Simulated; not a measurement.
Reaction (ligand exchange at the Si–S bond): `CCBS[SiH3]` + `[SiH3]C[AsH2]` → `[SiH3]C[AsH][SiH3]` + `CCBS`

Program: an electronic-structure code. Geometries: PBE0-D4/def2-TZVP. ΔE: electronic, gas phase. CBS: MP2 limit from def2 TZ/QZ plus the TZ coupled-cluster correction, frozen cores. This one scheme is used for every species. DFT in def2-TZVPP. B3LYP here is the variant with VWN-RPA as its local correlation; programs differ in this. For As outer-core shells are correlated without core-valence functions, which leaves a few kJ/mol of doubt a bond. Scalar relativity is left out up to krypton. One conformer a species, not always the lowest.

```
          level  ΔE (kcal/mol)
      r2SCAN-D4            5.5
         r2SCAN            5.5
          B3LYP            5.3
  HF/def2-TZVPP            7.3
CCSD/def2-TZVPP            5.6
   HF/CBS(def2)            7.5
  MP2/CBS(def2)            6.3
 CCSD/CBS(def2)            5.9
```

Q: What does CCSD(T)/CBS give? (Estimate.)

A: The calculation gave: +5.7 kcal/mol. The listed levels differ from it by -0.2, -0.2, -0.4, 1.6, -0.1, 1.8, 0.6, 0.2 kcal/mol.

Largest T1 diagnostic among the species: 0.012.

In def2-TZVPP, CCSD(T) changes the Hartree–Fock value by −1.8 kcal/mol (the triples alone add −0.1 kcal/mol) and MP2 changes it by −1.3 kcal/mol.

CCSD(T)/CBS has its own doubt, a few kJ/mol and more with outer-core shells, so smaller differences from it don't rank the levels.

Wall-clock times of runs on species here (10 to 14 atoms): PBE0-D4/def2-TZVPP single point (4 runs), 4.3 to 6 s each on 2 to 4 threads; CCSD(T)/def2-TZVPP single point (4 runs), 2.9 s to 15 min each on 2 to 4 threads, plus one NVIDIA H100 GPU for one of the runs. The processor was Arm Neoverse V1 (where recorded). Some hosts and some GPUs were shared, and the program was a development build.
